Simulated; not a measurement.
Nudged elastic band run: BClH7NO2Si

Input:

```yaml
crystal:
  periodic: [false, false, false]
  atoms:
    - { symbol: B, position_ang: [0.193836, -0.670287, 0.409165] }
    - { symbol: "N", position_ang: [0.16387, -0.108023, 1.71722] }
    - { symbol: H, position_ang: [-0.63248, -0.258423, 2.33682] }
    - { symbol: H, position_ang: [1.041138, 0.076428, 2.209069] }
    - { symbol: O, position_ang: [1.369395, -0.732084, -0.276394] }
    - { symbol: H, position_ang: [1.249793, -1.044128, -1.190119] }
    - { symbol: Cl, position_ang: [-1.350101, -1.213805, -0.323387] }
    - { symbol: O, position_ang: [-0.55006, 2.531232, 0.664254] }
    - { symbol: Si, position_ang: [-2.144517, 2.696129, 0.177586] }
    - { symbol: H, position_ang: [-2.426324, 2.053391, -1.158998] }
    - { symbol: H, position_ang: [-3.112426, 2.104145, 1.178444] }
    - { symbol: H, position_ang: [-2.412238, 4.168714, 0.052531] }
    - { symbol: H, position_ang: [-0.301987, 1.658914, 1.05521] }
basis:
  gaussian: { orbitals: def2-SVP }
hamiltonian:
  xc: pbe
neb:
  order_check: false
  images: 7
  f_tol: 0.2
  max_iterations: 60
  final_atoms:
    - { symbol: B, position_ang: [-0.15545634, 0.30041861, 0.31411325] }
    - { symbol: "N", position_ang: [0.24447528, 0.13957671, 1.91668855] }
    - { symbol: H, position_ang: [-0.59557046, 0.20900504, 2.50750621] }
    - { symbol: H, position_ang: [0.68035201, -0.7807667, 2.0727102] }
    - { symbol: O, position_ang: [1.02527419, -0.11939768, -0.33452382] }
    - { symbol: H, position_ang: [0.99623269, 0.1296499, -1.27327538] }
    - { symbol: Cl, position_ang: [-1.64068758, -0.92409778, 0.16775095] }
    - { symbol: O, position_ang: [-0.57180419, 1.64652694, 0.11814625] }
    - { symbol: Si, position_ang: [-2.10843816, 2.26627817, -0.14906512] }
    - { symbol: H, position_ang: [-2.72211008, 1.78784453, -1.43512171] }
    - { symbol: H, position_ang: [-3.04658139, 1.97042347, 0.99441769] }
    - { symbol: H, position_ang: [-1.93240593, 3.75854753, -0.22732638] }
    - { symbol: H, position_ang: [0.91461897, 0.87819428, 2.17938033] }
  initial_path:
    images:
      - { positions_ang: [[0.193836, -0.670287, 0.409165], [0.16387, -0.108023, 1.71722], [-0.63248, -0.258423, 2.33682], [1.041138, 0.076428, 2.209069], [1.369395, -0.732084, -0.276394], [1.249793, -1.044128, -1.190119], [-1.350101, -1.213805, -0.323387], [-0.55006, 2.531232, 0.664254], [-2.144517, 2.696129, 0.177586], [-2.426324, 2.053391, -1.158998], [-3.112426, 2.104145, 1.178444], [-2.412238, 4.168714, 0.052531], [-0.301987, 1.658914, 1.05521]] }
      - { positions_ang: [[0.14461656, -0.50350257, 0.30718383], [0.12881318, -0.07583944, 1.76314077], [-0.68546656, -0.25587852, 2.36425728], [1.00750322, 0.13306581, 2.26056398], [1.32905136, -0.55055408, -0.3875108], [1.31496638, -1.02265608, -1.10960837], [-1.41925653, -0.91605225, -0.46900781], [-0.53775098, 2.2848293, 0.6302093], [-2.10642453, 2.58301745, 0.18183812], [-2.52988382, 1.85883174, -0.9926858], [-2.99206952, 2.24016961, 1.24470999], [-2.25985837, 3.98026961, -0.12463319], [-0.30634138, 1.50650245, 1.1829437]] }
      - { positions_ang: [[0.09539712, -0.33671815, 0.20520266], [0.09375637, -0.04365588, 1.80906154], [-0.73845313, -0.25333405, 2.39169456], [0.97386843, 0.18970361, 2.31205896], [1.28870772, -0.36902416, -0.49862761], [1.38013976, -1.00118417, -1.02909774], [-1.48841206, -0.6182995, -0.61462862], [-0.52544195, 2.03842659, 0.5961646], [-2.06833207, 2.46990591, 0.18609024], [-2.63344363, 1.66427247, -0.8263736], [-2.87171303, 2.37619421, 1.31097598], [-2.10747875, 3.79182521, -0.30179737], [-0.31069577, 1.3540909, 1.3106774]] }
      - { positions_ang: [[0.04617768, -0.16993372, 0.10322149], [0.05869955, -0.01147233, 1.85498232], [-0.79143969, -0.25078957, 2.41913183], [0.94023365, 0.24634142, 2.36355394], [1.24836408, -0.18749425, -0.60974441], [1.44531313, -0.97971225, -0.94858711], [-1.55756759, -0.32054675, -0.76024942], [-0.51313293, 1.79202389, 0.5621199], [-2.0302396, 2.35679436, 0.19034235], [-2.73700345, 1.46971321, -0.6600614], [-2.75135655, 2.51221882, 1.37724197], [-1.95509912, 3.60338082, -0.47896156], [-0.31505015, 1.20167935, 1.4384111]] }
      - { positions_ang: [[-0.00304176, -0.0031493, 0.00124033], [0.02364274, 0.02071123, 1.90090309], [-0.84442626, -0.24824509, 2.44656911], [0.90659887, 0.30297922, 2.41504892], [1.20802044, -0.00596433, -0.72086122], [1.51048651, -0.95824034, -0.86807648], [-1.62672312, -0.022794, -0.90587023], [-0.50082391, 1.54562118, 0.52807519], [-1.99214714, 2.24368282, 0.19459447], [-2.84056327, 1.27515395, -0.49374919], [-2.63100007, 2.64824342, 1.44350795], [-1.8027195, 3.41493642, -0.65612574], [-0.31940454, 1.0492678, 1.5661448]] }
      - { positions_ang: [[-0.04114541, 0.07274268, 0.07945856], [0.07885087, 0.0504276, 1.90484945], [-0.78221231, -0.13393256, 2.46180339], [0.85003715, 0.03204274, 2.32946424], [1.16233387, -0.03432267, -0.62427687], [1.38192306, -0.68626778, -0.9693762], [-1.63021424, -0.24811994, -0.63746494], [-0.51856898, 1.57084762, 0.42559296], [-2.02121989, 2.24933166, 0.10867957], [-2.81094997, 1.40332659, -0.72909232], [-2.7348954, 2.47878843, 1.33123539], [-1.8351411, 3.5008392, -0.5489259], [-0.01089866, 1.00649942, 1.71945368]] }
      - { positions_ang: [[-0.07924905, 0.14863466, 0.15767679], [0.13405901, 0.08014397, 1.90879582], [-0.71999836, -0.01962003, 2.47703766], [0.79347544, -0.23889374, 2.24387956], [1.11664731, -0.06268101, -0.52769252], [1.2533596, -0.41429522, -1.07067593], [-1.63370535, -0.47344589, -0.36905964], [-0.53631405, 1.59607406, 0.32311072], [-2.05029265, 2.25498049, 0.02276467], [-2.78133667, 1.53149924, -0.96443545], [-2.83879073, 2.30933345, 1.21896282], [-1.86756271, 3.58674198, -0.44172606], [0.29760722, 0.96373104, 1.87276256]] }
      - { positions_ang: [[-0.1173527, 0.22452664, 0.23589502], [0.18926714, 0.10986034, 1.91274218], [-0.65778441, 0.0946925, 2.49227193], [0.73691373, -0.50983022, 2.15829488], [1.07096075, -0.09103935, -0.43110817], [1.12479615, -0.14232266, -1.17197565], [-1.63719646, -0.69877184, -0.10065435], [-0.55405912, 1.6213005, 0.22062849], [-2.0793654, 2.26062933, -0.06315022], [-2.75172338, 1.65967188, -1.19977858], [-2.94268606, 2.13987846, 1.10669025], [-1.89998432, 3.67264475, -0.33452622], [0.60611309, 0.92096266, 2.02607144]] }
      - { positions_ang: [[-0.15545634, 0.30041861, 0.31411325], [0.24447528, 0.13957671, 1.91668855], [-0.59557046, 0.20900504, 2.50750621], [0.68035201, -0.7807667, 2.0727102], [1.02527419, -0.11939768, -0.33452382], [0.99623269, 0.1296499, -1.27327538], [-1.64068758, -0.92409778, 0.16775095], [-0.57180419, 1.64652694, 0.11814625], [-2.10843816, 2.26627817, -0.14906512], [-2.72211008, 1.78784453, -1.43512171], [-3.04658139, 1.97042347, 0.99441769], [-1.93240593, 3.75854753, -0.22732638], [0.91461897, 0.87819428, 2.17938033]] }
```

Command:

```bash
$ dft run input.yaml --threads 4 --pin off --max-ram 5120MiB --backend cpu --events-out ev --progress --plain --runs-dir out
```

Output, in part (warnings, iteration lines, the closing report on the highest movable image, with atoms numbered from 0):

```
NEB end point (image 0): max|allowed force component| = 2.859e-2 eV/Å (the criterion of neb.relax_end_points is 4.000e-2)
NEB end point (image 8): max|allowed force component| = 8.603e-3 eV/Å (the criterion of neb.relax_end_points is 4.000e-2)
NEB iter   1: max|band force component| = 4.414e1 eV/Å  barrier→ = 8.9465 eV  barrier← = 9.4820 eV  Δτ_max = 0.1988 Å  (260 SCF iters)
NEB iter   2: max|band force component| = 3.229e0 eV/Å  barrier→ = 2.5824 eV  barrier← = 3.1179 eV  Δτ_max = 0.2000 Å  (241 SCF iters)
NEB iter   3: max|band force component| = 1.808e0 eV/Å  barrier→ = 1.4080 eV  barrier← = 1.9435 eV  Δτ_max = 0.2000 Å  (221 SCF iters)
NEB iter   4: max|band force component| = 7.535e0 eV/Å  barrier→ = 0.9393 eV  barrier← = 1.4748 eV  Δτ_max = 0.1014 Å  (225 SCF iters)
NEB iter   5: max|band force component| = 1.460e0 eV/Å  barrier→ = 0.7486 eV  barrier← = 1.2841 eV  Δτ_max = 0.1996 Å  (217 SCF iters)
NEB iter   6: max|band force component| = 1.177e0 eV/Å  barrier→ = 0.7147 eV  barrier← = 1.2502 eV  Δτ_max = 0.1971 Å  (206 SCF iters)
NEB iter   7: max|band force component| = 9.924e-1 eV/Å  barrier→ = 0.6652 eV  barrier← = 1.2007 eV  Δτ_max = 0.1971 Å  (221 SCF iters)
NEB iter   8: max|band force component| = 8.075e-1 eV/Å  barrier→ = 0.5388 eV  barrier← = 1.0743 eV  Δτ_max = 0.1983 Å  (222 SCF iters)
NEB iter   9: max|band force component| = 7.605e-1 eV/Å  barrier→ = 0.3569 eV  barrier← = 0.8923 eV  Δτ_max = 0.1983 Å  (217 SCF iters)
NEB iter  10: max|band force component| = 5.680e-1 eV/Å  barrier→ = 0.5000 eV  barrier← = 1.0354 eV  Δτ_max = 0.1980 Å  (226 SCF iters)
NEB iter  11: max|band force component| = 9.166e-1 eV/Å  barrier→ = 0.3133 eV  barrier← = 0.8488 eV  CI = image 4  Δτ_max = 0.2000 Å  (205 SCF iters)
NEB iter  12: max|band force component| = 6.067e-1 eV/Å  barrier→ = 0.6650 eV  barrier← = 1.2005 eV  CI = image 4  Δτ_max = 0.1947 Å  (213 SCF iters)
NEB iter  13: max|band force component| = 1.241e0 eV/Å  barrier→ = 0.7691 eV  barrier← = 1.3046 eV  CI = image 4  Δτ_max = 0.0978 Å  (213 SCF iters)
NEB iter  14: max|band force component| = 5.689e-1 eV/Å  barrier→ = 0.6718 eV  barrier← = 1.2073 eV  CI = image 4  Δτ_max = 0.1916 Å  (209 SCF iters)
NEB iter  15: max|band force component| = 4.479e-1 eV/Å  barrier→ = 0.6366 eV  barrier← = 1.1721 eV  CI = image 4  Δτ_max = 0.1115 Å  (208 SCF iters)
NEB iter  16: max|band force component| = 2.298e-1 eV/Å  barrier→ = 0.6230 eV  barrier← = 1.1585 eV  CI = image 4  Δτ_max = 0.1109 Å  (207 SCF iters)
NEB iter  17: max|band force component| = 2.358e-1 eV/Å  barrier→ = 0.6106 eV  barrier← = 1.1461 eV  CI = image 4  Δτ_max = 0.0559 Å  (208 SCF iters)
NEB iter  18: max|band force component| = 1.609e-1 eV/Å  barrier→ = 0.6055 eV  barrier← = 1.1410 eV  CI = image 4  Δτ_max = 0.0000 Å  (425 SCF iters)
Total energy: -26750.98143002 eV, -983.0804350866 hartree
Atom 0 at    -0.052593    -0.054974     0.392547 Å, force     0.012783     0.073325    -0.029815 eV/Å
Atom 1 at     0.139396    -0.019471     1.917171 Å, force    -0.010533    -0.088607     0.022506 eV/Å
Atom 2 at    -0.460712    -0.666131     2.439533 Å, force     0.029712     0.011887     0.018817 eV/Å
Atom 3 at     1.116869    -0.127042     2.212606 Å, force    -0.009724    -0.000252    -0.005056 eV/Å
Atom 4 at     1.133962    -0.101039    -0.318587 Å, force     0.006536     0.038566    -0.008906 eV/Å
Atom 5 at     0.982082    -0.121940    -1.278774 Å, force     0.001414    -0.031216     0.022766 eV/Å
Atom 6 at    -1.483945    -1.055368    -0.197778 Å, force    -0.038142    -0.035468     0.002556 eV/Å
Atom 7 at    -0.635105     1.603689     0.505295 Å, force     0.118495    -0.126762     0.125043 eV/Å
Atom 8 at    -2.019052     2.446966     0.008846 Å, force    -0.113830     0.084230    -0.031527 eV/Å
Atom 9 at    -2.775811     1.638408    -1.002105 Å, force     0.013597     0.005093    -0.006163 eV/Å
Atom 10 at    -2.881876     2.718831     1.212200 Å, force    -0.008858    -0.008536    -0.014415 eV/Å
Atom 11 at    -1.604434     3.757782    -0.598233 Å, force     0.002048     0.001957     0.008109 eV/Å
Atom 12 at    -0.370881     1.242490     1.558681 Å, force    -0.003498     0.075783    -0.103916 eV/Å
Dipole moment:     0.082375     0.096620     0.301403 e Å
```

The forces met the threshold. The threshold of 0.2 eV/Å is loose, so the images may lie well off the minimum-energy path. The order of the point at the top wasn't checked. The orbitals stay closed-shell, which can raise the energy where a bond breaks towards radicals; this wasn't checked here.

Final band (atoms are numbered from 1 in the order of the input):

```csv
image,path coordinate (Å),energy (eV),O8–H13 (Å),B1–O8 (Å),N2–H13 (Å)
0,0.00,0.00,0.99,3.30,1.94
1,0.83,0.00,0.99,3.23,1.94
2,1.66,0.02,0.99,3.06,1.97
3,2.49,0.15,0.99,2.59,1.87
4,3.32,0.61,1.14,1.76,1.41
5,4.06,-0.29,1.96,1.46,1.04
6,4.80,-0.49,2.47,1.42,1.03
7,5.55,-0.52,2.54,1.42,1.03
8,6.29,-0.54,2.65,1.42,1.03
```

Run time: 100 s on 4 threads of Intel(R) Xeon(R) 6975P-C (Granite Rapids), with other jobs on the host, peak memory 0.2 GiB.
